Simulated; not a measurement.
Someone proposes this structure and relaxes it. C2H8FSi2 (charge +1), drawn as C[Si](C)(F)[SiH2+].

```xyz
13

Si     2.0363    -0.4704    -0.4861
C     -0.6186     1.5766    -0.4328
C     -1.0707    -1.3042     0.4567
F      0.4196     0.5790     2.0881
Si     0.1207     0.1323     0.4900
H      3.1412     0.4939    -0.5917
H      2.1864    -1.8288    -1.0282
H     -1.5704     1.8762     0.0518
H     -0.8155     1.2818    -1.4840
H      0.0908     2.4292    -0.4141
H     -0.6302    -2.1624     1.0044
H     -1.2665    -1.5976    -0.5951
H     -2.0230    -1.0055     0.9408
```
Charge +1, spin multiplicity 1.

Calculation: PBE-D3(BJ)/def2-TZVP, restricted as run.

After 22 energy evaluations the energy has fallen by 11.5 kcal/mol and the intended bonds are there. The end point (Cs): minimum.

Final geometry:
```xyz
13

Si     2.0756    -0.4558    -0.4754
C     -0.6758     1.5896    -0.5500
C     -1.0575    -1.3444     0.6019
F      0.4439     0.7056     1.9463
Si    -0.0341     0.2000     0.4990
H      3.4131    -0.3636     0.1857
H      2.2283    -1.0207    -1.8518
H     -1.6276     1.9198    -0.1001
H     -0.8842     1.2572    -1.5772
H      0.0023     2.4527    -0.5753
H     -0.5957    -2.1195     1.2276
H     -1.2691    -1.7568    -0.3953
H     -2.0191    -1.0641     1.0645
```

Another start of this set ends 19.8 kcal/mol lower at this level (bonds 5 C–H, 3 C–Si, 1 F–Si, 4 H–Si, 1 Si–Si; C1). Bonds are judged by distance (1.2 times the sum of covalent radii, 1.32 for bridging hydrogen, 1.5 where pieces are held stiffly; atoms across a flat four-ring of two O, N, S or halogen bridges, and doubly bridged s-block atoms, are not joined).
